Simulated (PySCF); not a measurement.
## ¹⁹F chemical shifts

[PySCF 2.14: NMR shieldings at PBE0/pcSseg-1/GIAO; GFN2-xTB structure; non-relativistic; a single conformation; gas phase; one averaged value for each set of equivalent atoms]

Shieldings were converted by a linear fit to measured shifts: ¹⁹F (scatter 6.0 ppm rms, 7.0 ppm with the 5 outliers that the fit left out vs CFCl3, solution or neat liquid, with a term for F on sp3 carbon). A few per cent of atoms miss by over 2 rms, more outside the fitted compound classes.

Q: Give the ¹⁹F shifts of `C[C@@H](F)[Si@@H](C=O)CF`.

A: 
```tsv
compound	environment	δ (ppm)
[CH3:1][C@@H:2]([F:3])[Si@@H:4]([CH:5]=[O:6])[CH2:7][F:8]	F3: fluorine on an sp3 carbon	-216.1
[CH3:1][C@@H:2]([F:3])[Si@@H:4]([CH:5]=[O:6])[CH2:7][F:8]	F8: fluorine on an sp3 carbon	-282.5
```

Q: Match the shifts -58.8, -76.5, -227.9 ppm to `O=C(O)[SiH2]/C(F)=C/[SiH2]O[SiH3]`, `FC(F)(F)C[SiH2]P([SiH3])[SiH3]`, `C#C[Si@H]1[C@H](C#N)[C@@H]1F`.

A: -58.8: FC(F)(F)C[SiH2]P([SiH3])[SiH3] (fluorine of a CF3 group); -76.5: O=C(O)[SiH2]/C(F)=C/[SiH2]O[SiH3] (vinylic fluorine); -227.9: C#C[Si@H]1[C@H](C#N)[C@@H]1F (fluorine on an sp3 carbon).

Cost: 4 timed runs behind this (PBE0/pcSseg-1 NMR shielding; inputs of 12 to 19 atoms) took 21 to 62 s of wall time each, on one thread of various Arm Neoverse processors. The hosts were shared with other jobs.
